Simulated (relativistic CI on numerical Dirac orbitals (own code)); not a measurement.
# Electric-dipole lines of Bh⁵¹⁺

Method of calculation: Dirac-Coulomb-Breit CI, orbitals from a KLI potential per configuration, model QED, unscaled Slater integrals (own radial code, finite nucleus).

Configuration list (outside the closed core [Ar] 3d10): 4s2.4p6.4d10.4f10, 4s2.4p6.4d9.4f11, 4s2.4p6.4d8.4f12, 4s2.4p6.4d10.4f9.5s, 4s2.4p5.4d10.4f11, 4s2.4p6.4d10.4f8.5s2, 4s2.4p6.4d10.4f9.5p, 4s2.4p6.4d10.4f8.5s.5p, 4s2.4p6.4d9.4f10.5s, 4s2.4p4.4d10.4f12, 4s.4p6.4d10.4f11, 4s2.4p5.4d9.4f12, 4p6.4d10.4f12, 4s.4p6.4d9.4f12, 4p6.4d10.4f11.5s, 4p6.4d10.4f11.5p, 4p6.4d10.4f10.5s2. Levels of other configurations are missing.

```csv
λ vac (nm),Lower,Upper,A (s⁻¹),gf,Branching (%)
2.4981,4s2.4p6.4d10.4f10 5I_8 [1],4s2.4p6.4d9.4f11 3I°_7 [209],7.70e+11,1.08e+00,34.8
2.5050,4s2.4p6.4d10.4f10 5I_8 [1],4s2.4p6.4d9.4f11 3I°_7 [206],2.06e+12,2.90e+00,81.6
2.5077,4s2.4p6.4d10.4f10 5I_8 [1],4s2.4p6.4d9.4f11 5H°_7 [203],4.53e+12,6.40e+00,92.7
2.5251,4s2.4p6.4d10.4f10 3G_5 [2],4s2.4p6.4d9.4f11 3F°_4 [219],1.59e+12,1.36e+00,40.4
2.5266,4s2.4p6.4d10.4f10 5I_7 [8],4s2.4p6.4d9.4f11 5H°_6 [344],3.35e+12,4.17e+00,60.0
2.5283,4s2.4p6.4d10.4f10 3H_6 [4],4s2.4p6.4d9.4f11 3G°_5 [242],5.75e+12,6.06e+00,90.3
2.5297,4s2.4p6.4d10.4f10 5I_8 [9],4s2.4p6.4d9.4f11 3I°_7 [365],4.01e+12,5.78e+00,71.0
2.5315,4s2.4p6.4d10.4f10 5G_6 [13],4s2.4p6.4d9.4f11 5F°_5 [392],5.85e+12,6.18e+00,85.6
2.5533,4s2.4p6.4d10.4f10 3L_9 [16],4s2.4p6.4d9.4f11 3K°_8 [371],3.66e+12,6.08e+00,68.0
2.5537,4s2.4p6.4d10.4f10 3F_4 [5],4s2.4p6.4d9.4f11 3D°_3 [228],3.03e+12,2.08e+00,62.0
2.5655,4s2.4p6.4d10.4f10 3G_5 [2],4s2.4p6.4d9.4f11 3F°_4 [187],2.21e+12,1.96e+00,61.5
2.5657,4s2.4p6.4d10.4f10 3G_5 [2],4s2.4p6.4d9.4f11 3H°_5 [186],1.43e+12,1.55e+00,65.5
2.5796,4s2.4p6.4d10.4f10 3M_10 [20],4s2.4p6.4d9.4f11 3L°_9 [357],2.40e+12,4.54e+00,67.0
2.5883,4s2.4p6.4d10.4f10 3D_2 [3],4s2.4p6.4d9.4f11 3P°_1 [170],4.50e+12,1.36e+00,98.1
2.5954,4s2.4p6.4d10.4f10 3H_6 [4],4s2.4p6.4d9.4f11 3H°_6 [185],3.70e+12,4.86e+00,93.5
2.6156,4s2.4p6.4d10.4f10 5I_8 [1],4s2.4p6.4d9.4f11 5I°_8 [133],3.98e+12,6.94e+00,99.1
2.6421,4s2.4p6.4d10.4f10 3M_10 [20],4s2.4p6.4d9.4f11 3M°_10 [284],2.34e+12,5.14e+00,96.9
2.6445,4s2.4p6.4d10.4f10 3F_4 [5],4s2.4p6.4d9.4f11 3F°_4 [158],1.73e+12,1.63e+00,82.5
2.6538,4s2.4p6.4d10.4f10 3D_2 [3],4s2.4p6.4d9.4f11 3F°_3 [137],2.40e+12,1.77e+00,88.9
2.7147,4s2.4p6.4d10.4f10 3G_5 [2],4s2.4p6.4d9.4f11 3H°_6 [124],9.11e+11,1.31e+00,90.0
```

Terms are leading LS components. Brackets give the number of a level in order of energy, since labels repeat. The list gives strong lines, with weight on those to low levels, without lines whose two gauges differ by over a factor of 2.5, among the lowest 400 of 9932 levels, so that lines to higher ones, which can be the strongest, are missing. Levels whose partners in the same complex of configurations lie outside the list can be far off, and so can their lines. Rates are taken at the computed energies, electric ones in the length gauge.

At this charge energies of transitions that change n are usually good to better than 1 %, and those within a shell (Δn = 0) to a few per cent.

LS names give the leading component of a level, which can be under half, so a name can repeat, a term be missing and a line seem to break the LS rules.

Run time: the calculation behind this took 21 s (wall time) on one thread (processor not recorded).
